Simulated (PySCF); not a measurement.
An unknown shows these calculated signals:

1H NMR (500 MHz, computed): δ 4.07 (m, 1H), 2.02 (s, 1H), 1.81 (m, 2H), 1.26 (m, 2H), 0.78 (br s, 2H), 0.45 (s, 3H).

13C{1H} NMR (computed): δ 103.6 (CH), 92.5 (C), 46.9 (CH), 28.6 (CH2), 1.7 (CH3).

Equivalent nuclei averaged, gas phase, no relativistic terms, one conformer. GFN2-xTB geometry; shieldings: GIAO PBE0/pcSseg-1; PySCF.

δ = σ(ref) − σ, references computed at the same level: 1H (31.72 ppm), 13C (186.93 ppm) against TMS.

Which of these does the molecule contain: a benzene ring, a (CH3)2CH unit, an NH or NH2 group, a tert-butyl group, a Si–CH3 group, a C≡C triple bond?

## Answers


- A benzene ring: no.
- A (CH3)2CH unit: no.
- An NH or NH2 group: yes (δH 0.78 (br s)).
- A tert-butyl group: no.
- A Si–CH3 group: yes (δC 1.7; δH 0.45 (s)).
- A C≡C triple bond: yes (δC 103.6, 92.5; δH 2.02 (s)).

The data belong to SMILES C#C[Si@]1(C)C[C@@H](N)C1, C$_{6}$H$_{11}$NSi; they needn't prove each group on their own.

Carbon signals by region: 1 in the sp2 and nitrile region (100–160 ppm), 1 at 50–100 ppm, 3 below 50 ppm.

Exchangeable OH/NH protons stand at their gas-phase positions; hydrogen bonding in a real sample shifts them, mostly to higher δ. Shifts are as computed. Against solution values, carbons near 30 ppm lie about +3 ppm off and those near 130 ppm about +5 ppm. Of 1211 compounds with measured shifts, 218 miss one by over three times the rms of a fit or turn the order of signals round; such compounds aren't used in these exercises. Multiplicities follow the n + 1 count of equivalent neighbours, as no J values were calculated; m marks all less simple cases, F and P coupling included.

Run time: the PBE0/pcSseg-1 NMR shielding run behind this (19 atoms in its input) needed 1.8 min of wall time on one thread of Intel Xeon at 2.5 GHz, with a peak memory of 0.8 GiB. The host was shared with other jobs, which can slow a run.
